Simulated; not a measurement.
The same path of F$_{2}$H$_{5}$NO$_{2}$Zr (11 atoms, charge 0, multiplicity 1) was run twice with different band settings. Lost on the way: O9–H11. Made: N2–H11.

Level of theory: RKS PBE-D4/def2-SVP.

Relaxed end points:

```xyz
11
Properties=species:S:1:pos:R:3
Zr 0.078 -0.117 0.138
N -0.016 -0.029 2.238
H -0.896 0.179 2.726
H 0.742 0.357 2.819
F 1.755 0.441 -0.628
O -1.158 1.261 -0.398
H -1.840 1.858 -0.731
F -0.872 -1.666 -0.567
O 1.300 -2.010 1.043
H 0.798 -2.782 0.714
H 0.821 -1.727 1.876
```

```xyz
11
Properties=species:S:1:pos:R:3
Zr 0.260 -0.406 -0.063
N 0.390 0.074 2.349
H -0.350 0.702 2.687
H 1.291 0.489 2.623
F 1.920 0.612 0.005
O -1.394 0.635 -0.005
H -2.296 0.762 -0.329
F 0.285 -0.996 -1.909
O 0.211 -2.220 0.737
H 0.098 -3.071 0.282
H 0.294 -0.819 2.852
```

Common settings: climbing image yes; spring 5.0 eV/Å²; optimiser quadratic models (default); start path through a guess of the saddle point; force threshold 0.05 eV/Å; iteration limit 60; end points relaxed.

| run | movable images |
| --- | --- |
| 1 | 5 |
| 2 | 3 |

(1) What does each run give, and how far can it be trusted?

## Answers

(1) Run 1: converged after 27 iterations, highest image 0.073 eV above the first end. A vibrational analysis at the climbing image gives one clearly imaginary mode, 483i cm⁻¹: a first-order saddle point.
Run 2: converged after 23 iterations, highest image 0.073 eV above the first end. Another band between the same ends (5 images) ends at a top of the same energy, where a vibrational analysis finds 1 clearly imaginary mode. So few images can step over the top or miss a turn of the path.
The orbitals stay closed-shell, which can raise the energy where a bond breaks towards radicals; this wasn't checked here.

Wall-clock times: PBE-D4/def2-SVP relaxation (2 runs, 11 atoms), 17 to 28 s each; PBE-D4/def2-SVP vibrational analysis, 65 s; PBE-D4/def2-SVP path search (2 runs, 11 atoms), 1.9 to 3.3 min each. They ran on 4 threads of Arm Neoverse V1. Launch command: `dft run input.yaml --threads 4 --pin off --max-ram 5120MiB --backend cpu --events-out ev --progress --plain --runs-dir out`. This isn't a like-for-like benchmark. The hosts were shared, and the program was a development build.
